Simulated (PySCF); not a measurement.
Order these species by their calculated properties.

Species are written as SMILES; each is one conformer at its optimised geometry, gas phase, non-relativistic unless stated; the electronic structure was computed with PySCF and density fitting.

The conformers computed, where there is a choice (atom-mapped SMILES and torsion angles):
- `[CH2:1]=[C:2]([CH3:3])[P@:4](=[O:5])([CH2:6][CH3:7])[CH2:8][PH2:9]`: C1–C2–P4–O5 -7°, C2–P4–C6–C7 69°, C2–P4–C8–P9 171°, H–P9–C8–P4 61°, H–P9–C8–P4 154°
- `[CH3:1][CH:2]([CH3:3])[C@@H:4]([CH3:5])[C@@H:6]([CH3:7])[OH:8]`: C1–C2–C4–C5 165°, C2–C4–C6–C7 155°, H–O8–C6–C4 -65°
- `[CH2:1]=[CH:2][CH2:3][C@@:4]([CH3:5])([F:6])[C:7](=[O:8])[F:9]`: C1–C2–C3–C4 116°, C2–C3–C4–C5 180°, C3–C4–C7–O8 -121°
- `[CH2:1]=[CH:2][CH2:3][Si@H:4]([SiH3:5])[O:6][SiH3:7]`: C1–C2–C3–Si4 103°, C2–C3–Si4–Si5 53°, C3–Si4–O6–Si7 23°
- `[CH3:1]/[C:2](=[CH:3]\[CH:4]([F:5])[F:6])[CH2:7][CH:8]=[O:9]`: C2–C3–C4–F5 -176°, C1–C2–C7–C8 70°, C2–C7–C8–O9 -4°
- `[CH3:1][CH2:2][C:3]1=[C:4]([F:5])[P:6]1[CH2:7][CH2:8][O:9][CH3:10]`: C1–C2–C3–C4 -7°, C4–P6–C7–C8 -108°, P6–C7–C8–O9 30°, C7–C8–O9–C10 -175°
- `[CH2:1]=[C:2]([CH3:3])[SiH2:4][C@@H:5]([F:6])[C:7](=[O:8])[O:9][CH3:10]`: C1–C2–Si4–C5 8°, C2–Si4–C5–F6 -58°, Si4–C5–C7–O8 67°, C5–C7–O9–C10 177°
- `[CH2:1]=[N:2][c:3]1[cH:4][cH:5][cH:6][n+:7]([CH3:8])[cH:9]1`: C1–N2–C3–C4 -89°

The conformers of `CC(C)C1=C(F)C[P@H](=O)C1` and `C=CP(CO)CCCP` aren't listed.

(1) Rank by dipole moment, lowest first (PBE0/pcSseg-1 at GFN2-xTB geometries).
A. `C=CC[Si@@H](O[SiH3])[SiH3]`
B. `C=CC[C@@](C)(F)C(=O)F`
C. `CC[P@](C(=C)C)(=O)CP`
D. `C/C(=C\C(F)F)CC=O`
E. `CC(C)[C@@H](C)[C@@H](C)O`
F. `CCC1=C(F)P1CCOC`

(2) By how much do the two ends of that ranking differ?

(3) Rank by HOMO energy, lowest first (PBE0/pcSseg-1 at GFN2-xTB geometries).
A. `C=NC1=C[N+](C)=CC=C1`
B. `C=CP(CO)CCCP`
C. `CC(C)C1=C(F)C[P@H](=O)C1`
D. `O(C(=O)[C@H](F)[SiH2]C(C)=C)C`
E. `C=CC[Si@H]([SiH3])O[SiH3]`
F. `CCC1=C(F)P1CCOC`
G. `CC(C)[C@@H](C)[C@@H](C)O`

(4) Give the two extremes of that set in hartree.

(5) Rank by smallest rotational constant, lowest first (GFN2-xTB).
A. `C=NC1=C[N+](C)=CC=C1`
B. `C=CC[C@@](C)(F)C(=O)F`
C. `CCC1=C(F)P1CCOC`
D. `C=C([SiH2][C@@H](F)C(=O)OC)C`
E. `CC(C)[C@@H](C)[C@@H](C)O`
F. `C=CC[Si@H]([SiH3])O[SiH3]`

(6) By how much do the two ends of that ranking differ?

(7) Rank by HOMO–LUMO gap, lowest first (PBE0/pcSseg-1 at GFN2-xTB geometries).
A. `C=C(C)[SiH2][C@@H](F)C(=O)OC`
B. `CC(C)[C@@H](C)[C@@H](C)O`
C. `C=CP(CO)CCCP`
D. `C=CC[Si@H]([SiH3])O[SiH3]`
E. `C=C(C)[P@](=O)(CC)CP`
F. `c1cc[n+](C)cc1N=C`
G. `C=CC[C@@](C)(F)C(=O)F`

Answers

(1) A (0.64 D), E (1.59 D), F (2.15 D), D (3.07 D), B (3.26 D), C (3.71 D).

(2) By 3.07 D, between `C=C(C)[P@](=O)(CC)CP` and `C=CC[Si@H]([SiH3])O[SiH3]`.

(3) A (-11.01 eV), D (-7.67 eV), G (-7.49 eV), C (-7.25 eV), E (-7.15 eV), B (-6.58 eV), F (-6.09 eV).

(4) `C=Nc1ccc[n+](C)c1`: -0.405 Eh; `CCC1=C(F)P1CCOC`: -0.224 Eh.

(5) C (0.518 GHz), D (0.688 GHz), F (0.788 GHz), A (0.916 GHz), B (1.129 GHz), E (1.341 GHz).

(6) By 0.823 GHz, between `CC(C)[C@@H](C)[C@@H](C)O` and `CCC1=C(F)P1CCOC`.

(7) F (4.69 eV), C (6.05 eV), D (6.84 eV), E (6.96 eV), G (7.23 eV), A (7.38 eV), B (8.70 eV).

Run times: 10 timed runs behind this (PBE0/pcSseg-1 NMR shielding; inputs of 17 to 24 atoms) needed 30 s to 4.1 min of wall time each (median 45 s), on one thread of various Arm Neoverse processors (where recorded). Some hosts were shared with other jobs.
